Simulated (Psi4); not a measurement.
C$_{2}$H$_{6}$N, charge -1, singlet, geometry from GFN2-xTB (a gas-phase anion, which may not be bound at this level); Psi4 with MP2/6-31G.

A correct input:

Here is a job for Psi4.
```
memory 2 GB

molecule mol {
-1 1
C 
C  1 1.538185
N  2 1.498090 1 108.634777
H  1 1.098558 2 110.741921 3 -172.216893
H  1 1.128995 4 106.349002 2 -127.313461
H  1 1.103347 4 106.913468 5 -112.133088
H  2 1.137590 3 103.100152 1 -110.902772
H  3 1.041148 2 112.298365 7 -64.604223
H  3 1.023516 8 104.505565 2 115.140461
}

set {
  basis 6-31g
  reference rhf
}

energy('mp2')
print_variables()
```

It converges to -133.77206 Eh.

Edit:
```diff
   reference rhf
+  docc [14, 1]
 }
```

What happens when this is run?

docc doesn't fit the electrons and irreps. The program stops before any SCF cycle: `Fatal Error: Input DOCC array has the wrong dimensions`.

Edit:
```diff
 H  3 1.023516 8 104.505565 2 115.140461
+symmetry d2h
 }
```

Predict the outcome of the edited job.

A point group was forced that the molecule lacks. The program stops before any SCF cycle: `Fatal Error: User specified point group (D2h) is not a subgroup of the highest`.

Edit:
```diff
 H  1 1.098558 2 110.741921 3 -172.216893
-H  1 1.128995 4 106.349002 2 -127.313461
+H  1 1.128995 4 1.856140 2 -127.313461
 H  1 1.103347 4 106.913468 5 -112.133088
```

Predict the outcome of the edited job.

The angle in row 5 of the Z-matrix is in radians. The program stops before any SCF cycle: `qcelemental.exceptions.ValidationError: Following atoms are too close: [(3, np.int64(4), np.float64(0.04720103907546642))]`.

Edit:
```diff
-memory 2 GB
+memory 2 MB
```

What does the program do after this edit?

The memory is far too small. The program stops before any SCF cycle: `psi4.driver.p4util.exceptions.ValidationError: set_memory(): Requested 1.91 MiB (2.0 MB); minimum 250 MiB (263 MB). Please, sir, I want some more.`.
